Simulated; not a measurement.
All-electron atom: Rf5+ in [Rn] 5f13. Calculated with a radial shooting solver on a logarithmic mesh with Libxc functionals: scalar-relativistic Kohn-Sham, LDA (Slater exchange, Perdew-Wang correlation), spin-polarised, spherical densities, finite nucleus; open shells are filled with parallel spins first (spin-orbit coupling, left out, can overturn this in heavy ions); Fermi nuclear charge, rms radius 5.95 fm (estimated from 0.836 A^(1/3) + 0.57 fm).

Normalised radial functions P(r) = r R(r), r in bohr:

```
   r/bohr * 5d down, o 6s up (the largest magnitude, 1.41, reaches the edge; | marks zero, & curves that meet)
0.0006456                             * o
0.0008611                             * o
 0.001148                             * o
 0.001544                             *  o
 0.002059                             *  o
 0.002747                             *  o
 0.003664                             *  o
 0.004886                             *  o
 0.006517                             *  o
 0.008692                             * o
  0.01159                             o*
  0.01559                           o |*
  0.02079                         o   | *
  0.02773                        o    |   *
  0.03698                         o   |     *
  0.04932                            o|        *
  0.06579                             |   o      *
  0.08774                             |     o   *
    0.117                             |  o*
   0.1573                      * o    |
   0.2099              *     o        |
   0.2799                 *         o |
   0.3733                             |   *     o
   0.4979                             |         o           *
   0.6641                        o    |                          *
   0.8857         o                   |                  *
    1.181        o                    |        *
    1.588                 o           | *
    2.118                         o   *
    2.825                            o*
    3.768                             &
```

5d down: eigenvalue -228.48 eV, 2 radial nodes at r = 0.132, 0.351 bohr, <r> = 0.686 bohr, 90 % of the charge inside 0.993 bohr. 6s up: eigenvalue -134.61 eV, 5 radial nodes at r = 0.0121, 0.0515, 0.133, 0.290, 0.612 bohr, <r> = 1.12 bohr, 90 % of the charge inside 1.58 bohr.

Run time: the run behind this needed 0.48 s (wall time) on one thread (processor not recorded).
